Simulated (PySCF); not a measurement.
Run record: excited-state job, `[C@@H]1(OC=O)CC=COC1`.

Method: TDDFT wB97X-D/def2-SVPD, vertical, gas phase, core orbitals frozen in the response (PySCF 2.14.0, density-fitted response routines). Geometry: PBE0-D3(BJ)/def2-SVP. The input is one job of a driver script: a line of settings, then coordinates in Å.

Command:
```bash
OMP_NUM_THREADS=1 python probes_run.py task.json out
```

Input:
```
{"job": {"kind": "uv", "xc": "wB97X-D", "basis": "def2-SVPD", "dynamic": true, "nstates": 6, "ntriplets": 0}, "charge": 0, "multiplicity": 1}
O      3.390288     1.238842    -0.382287
C      3.099675     0.096776    -0.180104
O      1.875552    -0.380646     0.056094
C      0.783150     0.539077     0.083725
C      0.144942     0.542268     1.461252
C     -1.244509     1.097902     1.364101
C     -1.853912     1.280747     0.186076
O     -1.339640     0.938623    -1.015287
C     -0.222195     0.083035    -0.964248
H      3.819654    -0.747588    -0.161439
H      1.153599     1.541734    -0.175541
H      0.144753    -0.488860     1.858014
H      0.756013     1.141919     2.155987
H     -1.768466     1.400300     2.272549
H     -2.839396     1.741716     0.085717
H     -0.547419    -0.947280    -0.727045
H      0.231168     0.085040    -1.964752
```

Output:
```
coarse grid: 14736 points
cycle   1  E = -458.3567587720  dE =  1.863e+00  |g| = 9.949e-01  |ddm| = 6.415e+00
cycle   2  E = -458.2363160184  dE =  1.204e-01  |g| = 1.339e+00  |ddm| = 2.692e+00
cycle   3  E = -458.5514524948  dE = -3.151e-01  |g| = 1.644e-01  |ddm| = 1.449e+00
cycle   4  E = -458.5555377670  dE = -4.085e-03  |g| = 7.748e-02  |ddm| = 2.532e-01
cycle   5  E = -458.5566273334  dE = -1.090e-03  |g| = 1.161e-02  |ddm| = 1.030e-01
cycle   6  E = -458.5566574582  dE = -3.012e-05  |g| = 4.996e-03  |ddm| = 4.315e-02
cycle   7  E = -458.5566639554  dE = -6.497e-06  |g| = 1.270e-03  |ddm| = 1.373e-02
final grid: 143848 points
cycle   8  E = -458.6403309197  dE = -1.543e-04  |g| = 5.648e-03  |ddm| = 2.192e-01
cycle   9  E = -458.6403333197  dE = -2.400e-06  |g| = 5.415e-03  |ddm| = 3.075e-02
cycle  10  E = -458.6403394533  dE = -6.134e-06  |g| = 1.024e-03  |ddm| = 8.668e-03
cycle  11  E = -458.6403396162  dE = -1.630e-07  |g| = 6.442e-04  |ddm| = 2.785e-03
cycle  12  E = -458.6403397034  dE = -8.715e-08  |g| = 1.273e-04  |ddm| = 1.118e-03
cycle  13  E = -458.6403397069  dE = -3.536e-09  |g| = 5.000e-05  |ddm| = 2.640e-04
cycle  14  E = -458.6403397077  dE = -7.606e-10  |g| = 1.787e-05  |ddm| = 1.408e-04
converged SCF energy = -458.6403397077

Static polarisability (au): isotropic 78.762, principal 67.161 76.676 92.448

Singlet excitations
state   eV       nm        f      main configurations
  1   5.9794    207.4   0.00172   H-1->L 0.96
  2   6.4656    191.8   0.04617   H->L+1 0.75, H->L+3 0.19
  3   6.7786    182.9   0.17402   H->L+2 0.89
  4   7.1447    173.5   0.01130   H->L 0.95
  5   7.6814    161.4   0.00287   H->L+4 0.43, H->L+6 0.35, H->L+3 0.08
  6   7.7144    160.7   0.00251   H->L+4 0.41, H->L+6 0.17, H->L+7 0.16
```

The SCF starts on a coarse grid where the log names one; the energy can jump when the final grid takes over, and dE then counts from the start density on the new grid. H and L stand for HOMO and LUMO; the number after each pair is its weight.

Task: Give S1 in cm⁻¹ and kJ/mol.

Result: 5.9794 eV × 8065.54 = 48227 cm⁻¹; × 96.485 = 576.9 kJ/mol.

In short: HOMO -8.56 eV, LUMO 1.70 eV; lowest singlet 5.98 eV; mean polarisability 78.8 au.

Task: Estimate the wall time. Hardware: one thread of an AMD EPYC 9R45, on a shared host. And the peak memory of the process?

Result: About 39 s, with 1.2 GiB resident at the peak, the Python interpreter and its libraries included.

One conformer stands for the species.
Labels such as C1 count atoms from 1, the log's own numbers from 0.

Note: wB97X-D ran without an empirical dispersion term, which enters the total energy and its gradient alone.
